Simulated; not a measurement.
The same ligand exchange along the group C, Si, Ge.

Isolated molecules relaxed with PBE0-D4/def2-TZVP; ΔE leaves out vibrations. CCSD(T)/CBS is the MP2 limit (def2-TZVPP, def2-QZVPP) plus CCSD(T) − MP2 in def2-TZVPP, frozen cores. This one scheme is used for every species. For Br, Ge outer-core shells are correlated without core-valence functions, which leaves a few kJ/mol of doubt a bond. Scalar relativity is left out up to krypton. Close contacts that the SMILES don't draw, and that count in the energies: Br···B 2.32 Å in `BCBr`.

Order these by ΔE at CCSD(T)/CBS, lowest first. (Estimate.)
A. `BCBr` + HCl → `ClCBr` + BH₃
B. `B[SiH2]Br` + HCl → `Cl[SiH2]Br` + BH₃
C. `[BH2][GeH2][Br]` + HCl → `[Cl][GeH2][Br]` + BH₃

B (-110.5 kJ/mol), C (-70.4 kJ/mol), A (+103.8 kJ/mol).

Largest T1 diagnostic: 0.010, for `BCBr`.

Wall-clock times of runs on species here: PBE0-D4/def2-TZVP vibrational analysis (8 runs), 1.5 s to 2.1 min each. They ran on 2 to 4 threads of various AMD EPYC and Arm Neoverse processors (where recorded). Some shared hosts; development build.
